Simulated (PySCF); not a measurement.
Order these species by their calculated properties.

All species are isolated and taken at one optimised geometry, non-relativistic unless stated. Electronic properties by PySCF.

Dipoles, sizes and rotational constants follow the conformer. The torsions of the flexible species, by atom-mapped SMILES:
- `[CH3:1][c:2]1[cH:3][c:4]([CH:5]=[O:6])[n:7][n:8][n:9]1`: C3–C4–C5–O6 0°
- `[SiH3:1][O:2][C@@H:3]1[S:4][CH2:5][C@H:6]1[SH:7]`: Si1–O2–C3–S4 -177°, H–S7–C6–C5 -76°
- `[CH3:1][O:2][c:3]1[cH:4][cH:5][cH:6][c:7]([S:8][CH3:9])[cH:10]1`: C1–O2–C3–C4 179°, C6–C7–S8–C9 6°
- `[CH3:1][S@@:2](=[O:3])[CH2:4][c:5]1[cH:6][cH:7][cH:8][cH:9][cH:10]1`: C1–S2–C4–C5 64°, S2–C4–C5–C6 -114°
- `[CH:1]#[C:2]/[CH:3]=[CH:4]/[C:5]#[C:6][C:7](=[O:8])[O:9][CH3:10]`: C6–C7–O9–C10 180°
- `[CH3:1][C:2]#[C:3][PH:4][c:5]1[cH:6][cH:7][cH:8][n:9][cH:10]1`: C3–P4–C5–C6 54°
- `[CH3:1][C@@H:2]1[C@H:3]([SiH3:4])[P@@:5]1(=[O:6])[C:7]([F:8])([F:9])[F:10]`: C3–P5–C7–F8 32°

The conformers of `O=C1CSC[C@@H]1F`, `F[C@H]1C[SiH2]SCS1`, `O=C([C@@H]1C[C@@H]2C[C@@H]2C1)C(F)(F)F` and `[SiH3]S/C=C\[Si@@H]1OCCS1` aren't listed.

(1) Rank by static isotropic polarisability, lowest first (B3LYP/def2-SVPD at GFN2-xTB geometries).
A. `CC1=CC(C=O)=NN=N1`
B. `O=C1CSC[C@@H]1F`
C. `C#CC1=C(C#C)CC1`
D. `C1S[C@H]([C@@H]1S)O[SiH3]`

(2) Rank by smallest rotational constant, lowest first (GFN2-xTB).
A. `F[C@@H]1C([SiH2])=C1Cl` [radical]
B. `[SiH3]O[C@@H]1SC[C@H]1S`
C. `COC1=CC(SC)=CC=C1`
D. `C(/C=C/C#C)#CC(=O)OC`
E. `C#CC1=C(C#C)CC1`
F. `c1cc(C[S@](=O)C)ccc1`
G. `O=Cc1nnnc(C)c1`

(3) Rank by lowest triplet excitation (Tamm–Dancoff), highest first (TDA B3LYP/def2-SVPD at GFN2-xTB geometries).
A. `Cc1cc(C=O)nnn1`
B. `O=C1CSC[C@@H]1F`
C. `C#CC1=C(C#C)CC1`
D. `[SiH3]O[C@@H]1SC[C@H]1S`
E. `F[C@H]1C[SiH2]SCS1`

(4) By how much do the two ends of that ranking differ?

(5) Rank by HOMO energy, lowest first (PBE0/pcSseg-1 at GFN2-xTB geometries).
A. `CC#CPc1cccnc1`
B. `C[C@@H]1[C@H]([SiH3])[P@@]1(=O)C(F)(F)F`
C. `C#C/C=C/C#CC(=O)OC`
D. `C[S@@](=O)Cc1ccccc1`
E. `COC1=CC(SC)=CC=C1`

(6) Rank by HOMO–LUMO gap, lowest first (PBE0/pcSseg-1 at GFN2-xTB geometries).
A. `C#C/C=C/C#CC(=O)OC`
B. `C[S@@](=O)CC1=CC=CC=C1`
C. `[SiH3]S/C=C\[Si@@H]1OCCS1`
D. `O=C([C@@H]1C[C@@H]2C[C@@H]2C1)C(F)(F)F`

(7) Give the two extremes of that set in kcal/mol.

(8) Rank by lowest singlet excitation, highest first (TDDFT B3LYP/def2-SVPD at GFN2-xTB geometries).
A. `c1(nnnc(c1)C=O)C`
B. `C#CC1=C(C#C)CC1`
C. `F[C@H]1C[SiH2]SCS1`
D. `O=C1CSC[C@@H]1F`

Answers

(1) B (68.0 au), A (81.1 au), C (99.7 au), D (106.2 au).

(2) D (0.367 GHz), C (0.536 GHz), F (0.616 GHz), B (0.741 GHz), G (0.934 GHz), A (1.020 GHz), E (1.120 GHz).

(3) E (4.66 eV), D (4.14 eV), B (3.59 eV), C (2.71 eV), A (2.21 eV).

(4) By 2.45 eV, between `F[C@H]1C[SiH2]SCS1` and `Cc1cc(C=O)nnn1`.

(5) B (-7.63 eV), C (-7.21 eV), A (-6.76 eV), D (-6.57 eV), E (-5.99 eV).

(6) A (4.71 eV), C (5.68 eV), B (5.82 eV), D (6.39 eV).

(7) `C#C/C=C/C#CC(=O)OC`: 109 kcal/mol; `O=C([C@@H]1C[C@@H]2C[C@@H]2C1)C(F)(F)F`: 147 kcal/mol.

(8) C (5.07 eV), B (4.58 eV), D (4.02 eV), A (2.62 eV).

Cost: 13 timed runs behind this (inputs of 9 to 21 atoms) took 29 s to 1.9 min of wall time each (median 51 s), on one thread of various AMD EPYC, Arm Neoverse and Intel Xeon processors (where recorded). Of these: PBE0/pcSseg-1 NMR shielding (7 runs, 16 to 21 atoms), 35 s to 1.9 min each; TDDFT B3LYP/def2-SVPD (5 runs, 12 to 15 atoms), 29 to 89 s each. The times give a sense of scale, and aren't a controlled comparison. Some hosts were shared, so the times are rough.
